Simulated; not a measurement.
Tb IV, 62 electrons, occupied as [Kr] 4d10 4f10 5s2 5p4 (not the ground configuration). All-electron calculation, scalar-relativistic Kohn-Sham, r2SCAN, spin-polarised, spherical densities, finite nucleus; open shells are filled with parallel spins first (spin-orbit coupling, left out, can overturn this in heavy ions); meta-GGA in the generalised Kohn-Sham scheme; Fermi nuclear charge, rms radius 5.06 fm. Program: a radial shooting solver on a logarithmic mesh with Libxc functionals.

Local quantities along the radius. ELF = 1/(1 + alpha^2) is the electron localisation function; alpha = (tau - tau_W)/tau_unif compares the Pauli kinetic energy density with that of the uniform gas (summed over spins). tau is taken from the large components.

```
   r/bohr * ELF (the largest magnitude, 0.999, reaches the edge; | marks zero)
0.0008866 |                                                      *
 0.001024 |                                                      *
 0.001173 |                                                      *
 0.001355 |                                                      *
 0.001552 |                                                      *
 0.001778 |                                                      *
 0.002054 |                                                      *
 0.002353 |                                                      *
 0.002717 |                                                      *
 0.003113 |                                                      *
 0.003595 |                                                      *
 0.004119 |                                                      *
 0.004719 |                                                      *
  0.00545 |                                                      *
 0.006244 |                                                      *
 0.007211 |                                                      *
 0.008262 |                                                      *
 0.009465 |                                                     *
  0.01093 |                                                     *
  0.01252 |                                                    *
  0.01446 |                                                  *
  0.01657 |                                              *
  0.01898 |                                        *
  0.02192 |                               *
  0.02512 |                       *
  0.02901 |                  *
  0.03324 |                 *
  0.03838 |                     *
  0.04397 |                           *
  0.05038 |                                  *
  0.05818 |                                       *
  0.06666 |                                        *
  0.07698 |                                      *
   0.0882 |                               *
    0.101 |                       *
   0.1167 |                  *
   0.1337 |                    *
   0.1544 |                            *
   0.1769 |                                    *
   0.2043 |                                        *
   0.2341 |                                      *
   0.2682 |                             *
   0.3097 |               *
   0.3548 |            *
   0.4098 |                     *
   0.4695 |                                 *
   0.5379 |                                      *
   0.6212 |                                     *
   0.7117 |                                *
   0.8219 |                       *
   0.9416 |                  *
    1.079 |                  *
    1.246 |                      *
    1.427 |                           *
    1.648 |                           *
    1.889 |                       *
    2.181 |              *
    2.499 |      *
    2.863 | *
    3.306 *
    3.788 *
    4.375 *
    5.012 *
```

On this mesh the ELF has minima near r = 0.033, 0.12, 0.35, 1.1 bohr, which separate the shells, and maxima near 0.067 (0.74), 0.20 (0.74), 0.54 (0.72), 1.6 (0.51).

Timing: the run behind this needed 0.58 s of wall time on one thread of Intel Xeon Platinum 8259CL. The host was shared with other jobs.
